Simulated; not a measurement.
Reactions of C3H9BO, SMILES `BC(C)CO`.

Gas-phase electronic energies from the program, PBE0-D4/def2-TZVP geometries. CBS: MP2 limit from def2 TZ/QZ plus the TZ coupled-cluster correction, frozen cores. This one scheme is used for every species. DFT in def2-TZVPP. def2 core potentials past Kr. For Br, Mg, Sb, Se, Te outer-core shells are correlated without core-valence functions, which leaves a few kJ/mol of doubt a bond. Scalar relativity is left out up to krypton. Each species was taken in one conformer, which may not be the lowest. Close contacts that the SMILES don't draw, and that count in the energies: O···B 1.76 Å in `BC(C)CO`; Br···B 2.28 Å in `BC(C)Br`; O···B 1.81 Å in `BC(O)(F)Cl`.

```json
{"reaction": "`BC(C)CO` + `[SbH2][TeH]` → `[BH2][SbH][TeH]` + `CCCO`", "CCSD/CBS(def2) (eV)": "-0.21", "PBE0-D4 (eV)": "-0.07", "r2SCAN-D4 (eV)": "-0.07"}
{"reaction": "`BC(C)CO` + HBr → `BC(C)Br` + CH₃OH", "CCSD/CBS(def2) (eV)": "-0.04", "PBE0-D4 (eV)": "-0.02", "r2SCAN-D4 (eV)": "-0.05"}
{"reaction": "`BC(C)CO` + `CN1CN=C1O` → `BC1=NCN1C` + `CC(O)CO`", "CCSD/CBS(def2) (eV)": "0.30", "PBE0-D4 (eV)": "0.50", "r2SCAN-D4 (eV)": "0.44"}
{"reaction": "`BC(C)CO` + H₂Se → `BC(C)[SeH]` + CH₃OH", "CCSD/CBS(def2) (eV)": "0.13", "PBE0-D4 (eV)": "0.25", "r2SCAN-D4 (eV)": "0.25"}
{"reaction": "`BC(C)CO` + `C[S][Mg][SH]` → `C[S][Mg][S]C` + `BCCO`", "CCSD/CBS(def2) (eV)": "0.31", "PBE0-D4 (eV)": "0.39", "r2SCAN-D4 (eV)": "0.38"}
{"reaction": "`BC(C)CO` + `CN[SiH2][SiH3]` → `BN(C)[SiH2][SiH3]` + `CCCO`", "CCSD/CBS(def2) (eV)": "-1.60", "PBE0-D4 (eV)": "-1.49", "r2SCAN-D4 (eV)": "-1.51"}
{"reaction": "`BC(C)CO` + `OC(F)Cl` → `BC(O)(F)Cl` + `CCCO`", "CCSD/CBS(def2) (eV)": "0.31", "PBE0-D4 (eV)": "0.36", "r2SCAN-D4 (eV)": "0.31"}
{"reaction": "`BC(C)CO` + `CNCOC` → `BNCOC` + `CC(C)CO`", "CCSD/CBS(def2) (eV)": "-1.90", "PBE0-D4 (eV)": "-1.77", "r2SCAN-D4 (eV)": "-1.81"}
{"reaction": "`BC(C)CO` → `CC(C)BO`", "CCSD/CBS(def2) (eV)": "-2.35", "PBE0-D4 (eV)": "-2.23", "r2SCAN-D4 (eV)": "-2.29"}
{"reaction": "`BC(C)CO` + `CNCN` → `BN(C)CN` + `CCCO`", "CCSD/CBS(def2) (eV)": "-1.64", "PBE0-D4 (eV)": "-1.55", "r2SCAN-D4 (eV)": "-1.60"}
```

(1) Give the CCSD(T)/CBS values in the same order. (Best estimate.)

Largest T1 diagnostic: 0.014, for `BC1=NCN1C`.

Results:

(1) The calculation gave: -0.17, -0.04, 0.31, 0.17, 0.35, -1.58, 0.32, -1.86, -2.31, -1.62 eV.

Wall times of runs on species here (2 to 15 atoms): PBE0-D4/def2-TZVPP single point (25 runs), 0.5 to 4.6 s each on 2 to 4 threads; r2SCAN-D4/def2-TZVPP single point (25 runs), 1.1 to 7 s each on 2 to 4 threads; PBE0-D4/def2-TZVP relaxation (25 runs), 2.5 s to 1.9 min each on 2 to 4 threads; PBE0-D4/def2-TZVP vibrational analysis (18 runs), 3.5 s to 4.5 min each on 2 to 4 threads; CCSD(T)/def2-TZVPP single point (25 runs), 0.89 s to 18 min each on 2 to 4 threads, plus one NVIDIA H100 GPU for one of the runs. They ran on various AMD EPYC, Arm Neoverse and Intel Xeon processors (where recorded). Some hosts and some GPUs were shared, so the times are rough. The program was a development build.
